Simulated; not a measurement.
Results of a calculation; reference values are marked as such.
Species: Cf XLIX. Configuration: [Kr] 4d10 4f4.

Level of theory: Dirac Kohn-Sham, BLYP, spin-unpolarised, spherical densities, finite nucleus; open shells fill j = l - 1/2 first; Fermi nuclear charge, rms radius 5.84 fm (estimated from 0.836 A^(1/3) + 0.57 fm) (a radial shooting solver on a logarithmic mesh with Libxc functionals).

Energy parts (hartree):
total: -31575.4875
kinetic: 40446.3546
electron-nucleus: -78791.1649
Hartree: 7218.7555
exchange-correlation: -449.4327

Orbitals (lengths in bohr, moments of r in powers of bohr):
[
 {"orbital": "1s1/2", "occ.": "2", "eigenvalue (hartree)": "-5046.383", "<r^4>": "1.392e-07", "small-component weight": "1.48e-01"},
 {"orbital": "2s1/2", "occ.": "2", "eigenvalue (hartree)": "-1030.953", "<r^4>": "0.00001823", "small-component weight": "3.53e-02"},
 {"orbital": "2p1/2", "occ.": "2", "eigenvalue (hartree)": "-1000.430", "<r^4>": "0.00001017", "small-component weight": "3.56e-02"},
 {"orbital": "2p3/2", "occ.": "4", "eigenvalue (hartree)": "-806.7978", "<r^4>": "0.00002153", "small-component weight": "2.92e-02"},
 {"orbital": "3s1/2", "occ.": "2", "eigenvalue (hartree)": "-323.9980", "<r^4>": "0.0006319", "small-component weight": "1.24e-02"},
 {"orbital": "3p1/2", "occ.": "2", "eigenvalue (hartree)": "-309.9241", "<r^4>": "0.0005268", "small-component weight": "1.23e-02"},
 {"orbital": "3p3/2", "occ.": "4", "eigenvalue (hartree)": "-264.0250", "<r^4>": "0.0008958", "small-component weight": "1.05e-02"},
 {"orbital": "3d3/2", "occ.": "4", "eigenvalue (hartree)": "-241.9734", "<r^4>": "0.0005538", "small-component weight": "1.04e-02"},
 {"orbital": "3d5/2", "occ.": "6", "eigenvalue (hartree)": "-232.9941", "<r^4>": "0.0006411", "small-component weight": "9.91e-03"},
 {"orbital": "4s1/2", "occ.": "2", "eigenvalue (hartree)": "-137.2339", "<r^4>": "0.01045", "small-component weight": "5.07e-03"},
 {"orbital": "4p1/2", "occ.": "2", "eigenvalue (hartree)": "-130.7778", "<r^4>": "0.01016", "small-component weight": "4.99e-03"},
 {"orbital": "4p3/2", "occ.": "4", "eigenvalue (hartree)": "-116.7752", "<r^4>": "0.01543", "small-component weight": "4.35e-03"},
 {"orbital": "4d3/2", "occ.": "4", "eigenvalue (hartree)": "-106.7148", "<r^4>": "0.01419", "small-component weight": "4.17e-03"},
 {"orbital": "4d5/2", "occ.": "6", "eigenvalue (hartree)": "-104.0307", "<r^4>": "0.01576", "small-component weight": "4.02e-03"},
 {"orbital": "4f5/2", "occ.": "4", "eigenvalue (hartree)": "-91.63601", "<r^4>": "0.01152", "small-component weight": "3.71e-03"},
 {"orbital": "4f7/2", "occ.": "0", "eigenvalue (hartree)": "-90.81701", "<r^4>": "0.01206", "small-component weight": "3.65e-03"}
]

The highest occupied level is 4f5/2 at -2493.5 eV. Summed over all electrons, <r^2> = 2.497 bohr^2, which gives a Langevin (diamagnetic) susceptibility term of -1.98 x 10^-6 cm^3/mol. The density falls to 0.001 e/bohr^3 at r = 0.88 bohr.

Timing: the calculation behind this needed 0.11 s of wall time on one thread (processor not recorded).
